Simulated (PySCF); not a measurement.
Consider 1,1-dimethylsiletane, `C[Si]1(C)CCC1` (C5H12Si). Coordinates in Å; atoms count from 1 in this order:
```
C    -1.3482   -1.1164   -1.4188
Si   -0.3944   -0.1708   -0.1057
C    -1.5065    0.2261    1.3570
C     0.7049    1.2879   -0.6290
C     1.7873    0.6992    0.3159
C     1.3287   -0.7814    0.4100
H    -2.1973   -0.5207   -1.7912
H    -0.7054   -1.3667   -2.2765
H    -1.7533   -2.0561   -1.0099
H    -2.3622    0.8476    1.0478
H    -1.9061   -0.6941    1.8127
H    -0.9521    0.7755    2.1332
H     1.0091    1.1955   -1.6850
H     0.4160    2.3333   -0.4471
H     2.8267    0.8400   -0.0267
H     1.7163    1.1757    1.3076
H     1.7893   -1.3900   -0.3859
H     1.5054   -1.2858    1.3712
```

Level of theory: M06-2X/def2-TZVP single points in PySCF, grid level 3; every species was optimised with PBE0-D3(BJ)/def2-SVP. Zero-point and thermal terms (298.15 K, 1 bar) come from unscaled GFN2-xTB harmonic frequencies, with soft modes damped to free rotors in the entropy. These were taken at the GFN2-xTB minima.

(1) Rank these bonds by dissociation enthalpy, weakest first.
A. C1–Si2
B. C1–H
C. C5–H

Not ranked, since the method can't order them against a listed neighbour: C4–H (403 kJ/mol).

(2) For C4–H, what are ΔE (electronic) and ΔG(298 K) of the homolysis?

Results:

(1) A (369 kJ/mol), C (395 kJ/mol), B (415 kJ/mol).

(2) ΔE = 434 and ΔG = 367 kJ/mol, beside ΔH = 403 kJ/mol. The radicals are `C[Si]1(C)[CH]CC1` and H•.

Caveats: the order of C5–H and C4–H is undecided: the gaps lie inside the method's error (some 10 kJ/mol, one structure a species).

A run of the PySCF calculation behind this (18 atoms in its input) took 13 min on one thread of Arm Neoverse V1, with a peak memory of 0.84 GiB. The host was shared with other jobs.
